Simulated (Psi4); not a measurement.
The Psi4 input:
```
memory 2 GB

molecule mol {
0 2
C    -0.000000   -0.000000   -0.159079
H     0.000000    0.000000    3.181583
}

set {
  basis 3-21g
  reference uhf
  stability_analysis follow
  scf_type pk
}

energy('scf')
print_variables()
```

Q: What is the computed number of basis functions (HF/3-21G run with Psi4 1.11)?

A: 11

Q: Predict the <S^2> from HF/3-21G.

A: 1.747

These values belong to the state on which the SCF converged, which isn't shown to be the lowest.
